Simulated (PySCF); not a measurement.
# Spin-rotation constants: SMILES O[Si@@H]1OC[C@@H]1Cl, C2H5ClO2Si

Molfile (atoms numbered from 1):
```
C2H5ClO2Si
     RDKit          3D

 11 11  0  0  0  0  0  0  0  0999 V2000
    1.9808    1.1034    0.1120 O   0  0  0  0  0  0  0  0  0  0  0  0
    0.4598    0.7086    0.5908 Si  0  0  2  0  0  4  0  0  0  0  0  0
   -0.5303   -0.0905   -0.5167 O   0  0  0  0  0  0  0  0  0  0  0  0
   -1.4933    0.9679   -0.6050 C   0  0  0  0  0  0  0  0  0  0  0  0
   -0.8566    2.0495    0.2879 C   0  0  2  0  0  0  0  0  0  0  0  0
   -0.1830    3.4371   -0.6307 Cl  0  0  0  0  0  0  0  0  0  0  0  0
    2.0197    1.7649   -0.5904 H   0  0  0  0  0  0  0  0  0  0  0  0
    0.6132    0.0095    1.8855 H   0  0  0  0  0  0  0  0  0  0  0  0
   -1.6272    1.2967   -1.6482 H   0  0  0  0  0  0  0  0  0  0  0  0
   -2.4695    0.6356   -0.2109 H   0  0  0  0  0  0  0  0  0  0  0  0
   -1.4971    2.4526    1.0817 H   0  0  0  0  0  0  0  0  0  0  0  0
  1  2  1  0
  2  3  1  0
  3  4  1  0
  4  5  1  0
  5  6  1  0
  5  2  1  0
  1  7  1  0
  2  8  1  1
  4  9  1  0
  4 10  1  0
  5 11  1  1
M  END
```

Method: PySCF, GIAO PBE/pcSseg-1 magnetisability, rotational g tensor and spin-rotation constants, non-relativistic, gas phase. Geometry: PBE0-D3(BJ)/def2-SVP.

Q: Give the nuclear spin-rotation constants along the inertial axes (H = +C I·J) beside the isotropic shieldings.

A: Rotational constants 3.3516, 2.0987, 1.4807 GHz. A star marks the isotopologue with that one atom substituted, in its own axes.
```tsv
atom	isotope	Caa (kHz)	Cbb (kHz)	Ccc (kHz)	mean (kHz)	σ (ppm)
Cl6	35Cl	0.587	0.465	0.287	0.446	813.5
H7	1H	-0.096	-0.201	-0.098	-0.132	27.2
H8	1H	-0.057	-0.186	-0.021	-0.088	25.9
H9	1H	-0.225	-0.188	0.026	-0.129	26.9
H10	1H	-0.362	0.088	-0.089	-0.121	26.1
H11	1H	-0.290	-0.195	0.039	-0.149	27.2
O1	17O*	-0.522	-0.222	-0.167	-0.304	242.8
Si2	29Si*	-2.277	-1.345	-0.897	-1.506	341.1
O3	17O*	-0.715	-0.247	-0.213	-0.392	202.9
C4	13C*	0.664	0.598	0.372	0.544	99.6
C5	13C*	0.739	0.407	0.334	0.493	121.2
```
For the geometry as given, no vibrational averaging.

Q: How do the rotational constants and the g tensor change when H7, H8, H9, H10, H11 are replaced by deuterium?

A: Constants 2.9255, 1.9916, 1.3961 GHz; g -0.0237, -0.0253, -0.0191, against -0.0269, -0.0266, -0.0204 before.

Run time: a run of the PySCF calculation behind this (11 atoms in its input) took 14 s of wall time on one thread of Intel Xeon 6975P-C, with a peak memory of 0.52 GiB. The host was shared with other jobs.
